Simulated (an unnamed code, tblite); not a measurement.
Removing and adding an electron: Cu(acnac)(AsMe3) (C8H17AsCuNO). Total charge 0; singlet. Geometry: PBE-D4/def2-SVP. The unnamed code, gas phase; energy differences of separate SCF runs; the oxidised species was run as a doublet alone; the reduced species was run as a doublet alone.

```xyz
29

Cu   -0.508   -0.422   -0.048
O     0.959    0.791    0.622
C     1.102    0.999    1.876
C     2.247    1.925    2.257
C     0.307    0.454    2.915
C    -0.805   -0.422    2.787
C    -1.523   -0.835    4.059
N    -1.274   -0.886    1.629
H     2.345    2.081    3.349
H     3.200    1.511    1.863
H     2.104    2.909    1.762
H     0.576    0.742    3.941
H    -0.939   -0.596    4.968
H    -1.734   -1.925    4.055
H    -2.500   -0.312    4.136
H    -2.081   -1.506    1.763
As   -0.292   -0.423   -2.297
C    -1.704    0.339   -3.435
C     1.238    0.685   -2.841
C     0.100   -2.075   -3.289
H    -1.384    0.371   -4.496
H    -1.932    1.365   -3.086
H    -2.620   -0.276   -3.342
H     1.098    1.696   -2.415
H     2.153    0.256   -2.390
H     1.342    0.739   -3.943
H     0.995   -2.555   -2.848
H    -0.756   -2.771   -3.193
H     0.286   -1.860   -4.360
```

The xTB rows come from tblite. HOMO above LUMO, or a gap near zero within one spin, warns that the state may not be the lowest or that an electron is smeared out.

| level | −HOMO (eV) | vertical IE (eV) | −LUMO (eV) | vertical EA (eV) | HOMO–LUMO gap (eV) | IE − EA (eV) | remarks |
| --- | --- | --- | --- | --- | --- | --- | --- |
| GFN1-xTB | 9.90 | 12.26 | 7.18 | 4.60 | 2.72 | 7.66 | – |
| GFN2-xTB | 7.95 | 11.06 | 6.03 | 3.15 | 1.92 | 7.91 | – |
| PBE-D4/def2-SVP | 3.62 | 6.47 | 0.96 | -1.26 | 2.66 | 7.73 | HOMO above zero (-1 doublet), gap within one spin near zero (+1 doublet), gap within one spin near zero (-1 doublet) |
| PBE0-D4/def2-SVP | 5.08 | 6.69 | 0.05 | -1.45 | 5.03 | 8.14 | HOMO above zero (-1 doublet) |

   A HOMO above zero means that the electron is unbound at that level or that self-interaction error raises the level; the energy of removing that electron tells which. Raw xTB energy differences between charge states are shifted by several eV; the methods need an empirical correction for them. Sets without diffuse functions give affinities that are too small. A negative affinity means that the extra electron isn't bound; its size then hangs on the basis.

Wall times with 29 atoms in the input: PBE-D4/def2-SVP single point in the unnamed code (3 runs), 7.5 to 41 s each on 4 threads; PBE0-D4/def2-SVP single point in the unnamed code (3 runs), 12 to 70 s each on 4 threads. They ran on Arm Neoverse V2. The hosts were shared, so the times are rough. The unnamed code was a development build.
